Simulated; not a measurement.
Computed with an electronic-structure code on PBE0-D4/def2-TZVP structures; ΔE is electronic, products minus reactants. CBS: MP2 limit from def2 TZ/QZ plus the TZ coupled-cluster correction, frozen cores. This one scheme is used for every species. One conformer a species, not always the lowest.

Reaction (cleavage of the B–B bond): `CBB([SiH3])Cl` + HCl → `[SiH3]B(Cl)Cl` + `BC`

| species | CCSD(T)/CBS(def2) energy (Eh) |
| --- | --- |
| `CBB([SiH3])Cl` | -840.71089 |
| HCl | -460.38127 |
| `[SiH3]B(Cl)Cl` | -1235.29546 |
| `BC` | -65.83255 |

**Question.** Work out ΔE.

**Answer.** ΔE = (-1235.29546) + (-65.83255) − (-840.71089) − (-460.38127) = -0.03585 Eh = -0.98 eV.

Largest T1 diagnostic among the species: 0.013.

Wall-clock times of runs on species here: PBE0-D4/def2-TZVP vibrational analysis (3 runs), 1.5 to 57 s each. They ran on 2 to 4 threads of Arm Neoverse V1 (where recorded). Some shared hosts; development build.
